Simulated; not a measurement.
Values are calculated unless marked as measured or tabulated.
O4+, 4 electrons, occupied as 1s1.75 2s2 3s0.25 (fractional occupations, a model configuration). Level of theory: non-relativistic Kohn-Sham, PW91, spin-polarised, spherical densities, point nucleus; open shells are filled with parallel spins first (a radial shooting solver on a logarithmic mesh with Libxc functionals).

Radial electron density D(r) = 4 pi r^2 rho(r):

r (bohr)  D(r) (e/bohr)  spin D(r)
0.008781         0.2463     0.0333
0.009822         0.3030     0.0410
0.01099          0.3721     0.0503
0.01229          0.4558     0.0616
0.01374          0.5571     0.0753
0.01537          0.6789     0.0918
0.0172           0.8249      0.112
0.01923          0.9988      0.135
0.02169           1.221      0.165
0.02426           1.465      0.198
0.02713           1.750      0.237
0.03035           2.080      0.281
0.03394           2.456      0.332
0.03796           2.880      0.390
0.04246           3.352      0.454
0.0475            3.869      0.524
0.05312           4.422      0.599
0.05942           5.001      0.677
0.06646           5.588      0.757
0.07434           6.162      0.836
0.08315           6.694      0.908
0.093             7.151      0.972
0.104             7.498       1.02
0.1164            7.698       1.05
0.1301            7.721       1.06
0.1456            7.543       1.03
0.1628            7.155      0.986
0.1821            6.569      0.911
0.2037            5.819      0.812
0.2297            4.895      0.689
0.2569            4.001      0.566
0.2873            3.164      0.445
0.3214            2.464      0.336
0.3595            1.965      0.245
0.4021            1.700      0.176
0.4497            1.664      0.128
0.503             1.812     0.0979
0.5626            2.066     0.0787
0.6293            2.326     0.0647
0.7039            2.496     0.0505
0.7873            2.507     0.0338
0.8806            2.337     0.0159
0.985             2.008    0.00134
1.102             1.587   -0.00382
1.232             1.155    0.00527
1.378            0.7812     0.0295
1.542            0.5066     0.0645
1.724            0.3338      0.101
1.929            0.2381      0.130
2.157            0.1854      0.142
2.432            0.1453      0.132
2.721            0.1092      0.105
3.043           0.07376     0.0729
3.404           0.04378     0.0436
3.807           0.02243     0.0224
4.258          0.009573    0.00957
4.763          0.003258    0.00326
5.327         0.0008778   0.000878
5.959         0.0001861   0.000186

D(r) has 2 maxima, at r = 0.125, 0.750 bohr, and minima at 0.432 bohr, inside which lie 1.80 electrons.

The run behind this took 0.05 s (wall time) on one thread (processor not recorded).
